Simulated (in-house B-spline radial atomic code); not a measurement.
Lv⁺. Computed with a B-spline radial atomic code. Model: all-electron spherical atom, spin shells full or empty, radial basis limit, no spin-orbit coupling, Breit or QED, empty-state partial waves extrapolated as (l+1/2)^-4, RPA, G0W0 and static COHSEX of the highest shell as one setting changes (uncorrelated shells keep exact exchange).

Configuration taken from the isoelectronic series.

Without the two-electron picture change, core correlation of heavy ions comes too large.

Given: element Lv; charge 1; filled core Rn; hamiltonian one-electron scalar X2C; mean-field start LDA VWN5; highest l of empty states 9; nuclear rms radius 6.1226 fm; highest mean-field shell 7p up.

Shell: 5f 7 7, 6d 5 5, 7s 1 1, 7p 3 0 (electrons up and down).

```tsv
lowest nl shells left uncorrelated	RPA correlation energy (hartree)	G0W0 level (eV)	G0W0 minus most complete (meV)	COHSEX level (eV)	linearised minus solved G0W0 (meV)
0	-11.365	-17.094	0	-18.835	-45.1
1	?	?	?	?	?
2	-10.583	-17.094	0.1	-18.835	-45.1
3	-9.8542	-17.094	0.2	-18.834	-45.1
4	-9.6383	-17.094	0.1	-18.835	-45.1
5	-8.9608	-17.095	-0.7	-18.837	-45.1
6	-7.8033	-17.094	0.3	-18.834	-45.1
7	-7.6088	-17.094	-0.4	-18.835	-45.1
8	-7.0093	-17.098	-3.5	-18.843	-45.2
9	-5.9301	-17.094	0.1	-18.838	-45.1
10	-4.3317	-17.083	10.5	-18.818	-44.8
11	-4.1793	-17.085	9.5	-18.822	-44.8
12	?	?	?	?	?
13	-2.7605	-17.081	13	-18.819	-44.7
14	-2.5707	-17.101	-7	-18.856	-45.3
15	-1.1293	-17.016	77.7	-18.693	-42.9
16	-0.7777	-17	93.7	-18.67	-42.6
17	-0.12003	-16.817	277.1	-18.203	-39.4
18	-0.054574	-16.784	310.1	-18.041	-39.3
```

(1) What follows for lowest nl shells left uncorrelated = 1?

(2) What follows for lowest nl shells left uncorrelated = 12?

## Answers

(1) RPA correlation energy -10.854 hartree; G0W0 level -17.094 eV; G0W0 minus most complete 0.1 meV; COHSEX level -18.835 eV; linearised minus solved G0W0 -45.1 meV.

(2) RPA correlation energy -3.6738 hartree; G0W0 level -17.092 eV; G0W0 minus most complete 1.9 meV; COHSEX level -18.84 eV; linearised minus solved G0W0 -45 meV.

Time and hardware: 19 timed runs behind this needed 2.4 to 30 s of wall time each (median 13 s), on one thread of Arm Neoverse N1. The hosts were shared with other jobs.
